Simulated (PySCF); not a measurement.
**1-ethylpyrazole: 4 charge schemes on one density**

1-ethylpyrazole, C5H8N2.
Cartesian coordinates in Å at the PBE0-D3(BJ)/def2-SVP level; atoms count from 1:
```
atom  x, y, z in Å
C1    -2.1735    0.2263    0.1880
C2    -1.1643   -0.5656   -0.6217
N3     0.2014   -0.2169   -0.2944
C4     1.1017   -0.9545    0.3989
C5     2.2410   -0.1804    0.5161
C6     1.9082    1.0185   -0.1493
N7     0.6722    0.9809   -0.6294
H8    -3.1992   -0.0427   -0.1049
H9    -2.0305    1.3026    0.0180
H10   -2.0572    0.0292    1.2643
H11   -1.3047   -0.3881   -1.6989
H12   -1.2732   -1.6465   -0.4497
H13    0.8687   -1.9590    0.7463
H14    3.1750   -0.4471    1.0041
H15    2.5234    1.9051   -0.3002
```

Density: PBE0/pcSseg-1 (PySCF); schemes: Mulliken, IAO, Hirshfeld and ESP-fitted. The structure is a single PBE0-D3(BJ)/def2-SVP conformer in the gas phase; no vibrational or solvent corrections.

Problem. Give the atomic charges in each scheme.

Solution. In e; atoms taken as equivalent share a row and are averaged (×n: the atom named and its like, n in all):

| atom | environment | Mulliken | IAO | Hirshfeld | ESP-fitted |
| --- | --- | --- | --- | --- | --- |
| C1 | methyl carbon | -0.290 | -0.418 | -0.117 | -0.003 |
| C2 | sp3 carbon bound to nitrogen | +0.009 | -0.143 | -0.008 | -0.068 |
| N3 | pyrrole-type nitrogen | -0.445 | +0.043 | +0.043 | +0.340 |
| C4 | aromatic CH next to a ring nitrogen | +0.226 | -0.114 | -0.027 | -0.178 |
| C5 | aromatic CH carbon | -0.320 | -0.252 | -0.108 | -0.414 |
| C6 | aromatic CH next to a ring nitrogen | +0.136 | -0.076 | -0.036 | +0.124 |
| N7 | pyridine-type nitrogen | -0.241 | -0.262 | -0.147 | -0.489 |
| H8/H9/H10 | methyl hydrogen | +0.126 | +0.148 | +0.044 | +0.021 |
| H11/H12 | methylene hydrogen | +0.125 | +0.151 | +0.050 | +0.055 |
| H13 | aromatic hydrogen | +0.104 | +0.161 | +0.061 | +0.175 |
| H14 | aromatic hydrogen | +0.094 | +0.160 | +0.052 | +0.213 |
| H15 | aromatic hydrogen | +0.099 | +0.159 | +0.055 | +0.124 |

Mean size of the charges over all atoms: Mulliken 0.173 e, IAO 0.169 e, ESP-fitted 0.153 e, Hirshfeld 0.059 e. Each set sums to the total charge, 0, to within 0.001 e. The Hirshfeld scheme weights the molecular density at each point by an atom's share of the summed free-atom densities. The ESP scheme fits charges at the nuclei, held to the total charge, to the electrostatic potential on points at 1.4 to 2.0 times the van der Waals radii.

Some averages cover members that differ in this geometry: H11/H12, ESP-fitted +0.042 to +0.068 e.

Lowest charge. The schemes don't all agree: Mulliken N3 (-0.445); IAO C1 (-0.418); Hirshfeld N7 (-0.147); ESP-fitted N7 (-0.489).

Highest charge. The schemes don't all agree: Mulliken C4 (+0.226); IAO H13 (+0.161); Hirshfeld H13 (+0.061); ESP-fitted N3 (+0.340).

Problem. How many electrons does the ESP-fitted scheme count on C2?

Solution. Z − q = 6 − (-0.068) = 6.068.

Problem. How closely do the schemes follow one another over all atoms?

Solution. Correlation coefficient and root-mean-square difference: IAO with Hirshfeld 0.95, 0.126 e; Hirshfeld with ESP-fitted 0.77, 0.165 e; IAO with ESP-fitted 0.63, 0.175 e; Mulliken with IAO 0.61, 0.174 e; Mulliken with Hirshfeld 0.57, 0.174 e; Mulliken with ESP-fitted 0.23, 0.258 e.

Problem. Sum the charges by element.

Solution. 
```
element  atoms  Mulliken     IAO  Hirshfeld  ESP-fitted
      C      5    -0.239  -1.004     -0.296      -0.538
      N      2    -0.685  -0.220     -0.104      -0.149
      H      8    +0.924  +1.224     +0.400      +0.687
```

These values come from a run that also computed NMR shieldings. On one thread, Arm Neoverse V1, shared host, this took 15 s of wall time.
